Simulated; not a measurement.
C2H8N2Si can be A, `C=N[SiH2]NC`, or B, `CN(C)[Si]N`.

Program: an electronic-structure code. Geometries: PBE0-D4/def2-TZVP. ΔE: electronic, gas phase. CCSD(T)/CBS is the MP2 limit (def2-TZVPP, def2-QZVPP) plus CCSD(T) − MP2 in def2-TZVPP, frozen cores. Functionals use def2-TZVPP. B3LYP here is the variant with VWN-RPA as its local correlation; programs differ in this. One conformer a species, not always the lowest.

A:

Z-matrix (Å, degrees):
```
Si
N 1 1.752
N 1 1.705 2 113.6
H 1 1.495 2 108.4 3 -120.0
H 1 1.482 2 106.6 3 118.7
C 2 1.257 1 122.5 3 119.3
C 3 1.447 1 123.5 2 -70.0
H 3 1.008 1 118.0 2 83.7
H 6 1.097 2 120.7 1 -179.4
H 6 1.104 2 124.0 1 0.6
H 7 1.094 3 111.0 1 -149.9
H 7 1.093 3 109.4 1 -32.0
H 7 1.097 3 113.5 1 88.0
```

B:

Z-matrix (Å, degrees):
```
C
N 1 1.440
H 1 1.098 2 110.7
H 1 1.098 2 111.7 3 119.6
H 1 1.090 2 111.6 3 -119.3
C 2 1.445 1 112.4 3 -52.6
Si 2 1.725 1 130.1 3 128.5
H 6 1.098 2 111.5 1 -60.7
H 6 1.093 2 110.0 1 179.5
H 6 1.098 2 111.3 1 59.6
N 7 1.718 2 102.8 1 2.9
H 11 1.007 7 118.5 2 -178.1
H 11 1.008 7 129.8 2 4.5
```

(1) Which is lower in electronic energy at CCSD(T)/CBS, and by how much? (Best estimate.)

(2) Give E(B) − E(A) in kcal/mol with B3LYP-D4, CCSD(T)/def2-TZVPP, B2PLYP, PBE0-D4, MP2/def2-TZVPP, HF/def2-TZVPP, PBE-D4. (Estimate.)

Largest T1 diagnostic: 0.013.

Answers

(1) Computed: B, by 8.4 kcal/mol.

(2) Computed: B3LYP-D4 -8.3, CCSD(T)/def2-TZVPP -8.2, B2PLYP -7.2, PBE0-D4 -10.7, MP2/def2-TZVPP -8.4, HF/def2-TZVPP 0.5, PBE-D4 -11.6. The order is the other way round with HF/def2-TZVPP.

In def2-TZVPP, CCSD(T) changes the Hartree–Fock value by −8.7 kcal/mol (the triples alone add −0.5 kcal/mol) and MP2 changes it by −8.9 kcal/mol. The D4 term adds −1.2 kcal/mol with B3LYP and −0.5 kcal/mol with PBE0; it sums over pairs of atoms, weighted by their polarisabilities, and B3LYP, whose exchange is more repulsive, gets the larger term.

Wall-clock times of runs on species here (13 atoms): PBE-D4/def2-TZVPP single point (2 runs), 2.4 to 3.2 s each; PBE0-D4/def2-TZVPP single point (2 runs), 2.6 to 4 s each; B3LYP-D4/def2-TZVPP single point (2 runs), 4.4 to 6 s each; PBE0-D4/def2-TZVP relaxation (2 runs), 37 to 41 s each; PBE0-D4/def2-TZVP vibrational analysis, 3.4 min; CCSD(T)/def2-TZVPP single point (2 runs), 3.1 to 4.5 min each. They ran on 4 threads of Arm Neoverse V1 or Arm Neoverse V2. The hosts were shared with other jobs. The program was a development build.
